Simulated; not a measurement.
**Relative stability**

The two ends of one reaction step of C2H4FI, singlet (PBE0-D4/def2-TZVP).

A:

```
8
angstrom
I -3.1388 0.5533 0.6504
C 0.7385 -0.7187 -0.4098
F 0.5513 -0.8513 -1.7216
H 0.7905 -1.6770 0.0956
C 0.8360 0.4620 0.1716
H 0.7835 1.3803 -0.3994
H 0.9950 0.5128 1.2398
H -1.5561 0.3386 0.3735
```

B:

```
atom    x (Å)    y (Å)    z (Å)
  I1  -2.1506  -0.9924   0.4147
  C2  -0.1511  -0.5900  -0.3131
  F3  -0.1980  -0.4790  -1.6687
  H4   0.4072  -1.4914  -0.0622
  C5   0.4118   0.6568   0.2966
  H6   1.4174   0.8208  -0.1021
  H7   0.4723   0.5556   1.3801
  H8  -0.2091   1.5198   0.0548
```

Basis: def2-TZVPP; cores frozen in the correlated methods. Filled d shells of the heavier atoms are correlated. Core potentials replace the inner electrons of the atoms past krypton. The def2 sets are not built for correlating such inner shells, so the correlated values are less sure here. B3LYP uses VWN-RPA correlation.

(1) Which structure is lower at CCSD(T), and by how much? (To be estimated.)

The T1 diagnostic stays at or below 0.010.

Answers

(1) Computed: B, by 88.3 kJ/mol (electronic energy, against the other). By their contacts, A is a complex of C₂H₃F (C=CF) + HI and B is C₂H₄FI (CC(F)I).

All methods give the same order:

```csv
method,E(B) − E(A) (kJ/mol)
SPW92,-110.4
PBE-D4,-92.9
BLYP-D4,-76.8
r2SCAN-D4,-96.2
B97M-V,-88.4
PBE0-D4,-99.7
B3LYP-D4,-83.6
r2SCAN0-D4,-100.7
BHLYP-D4,-91.0
CAM-B3LYP-D4,-86.8
wB97X-V,-98.6
wB97M-V,-91.1
B2PLYP,-85.5
PBE-QIDH,-104.5
RPA on PBE,-88.4
HF,-72.8
MP2,-99.5
CCSD,-87.0
CCSD(T),-88.3
```

For scale, one of the runs: CCSD(T)/def2-TZVPP, 199 basis functions (an equivalent command: `dft run in.yaml --threads 4`). Hardware: 4 CPU threads, shared host. Wall time 82 s; peak host memory 2.9 GiB.
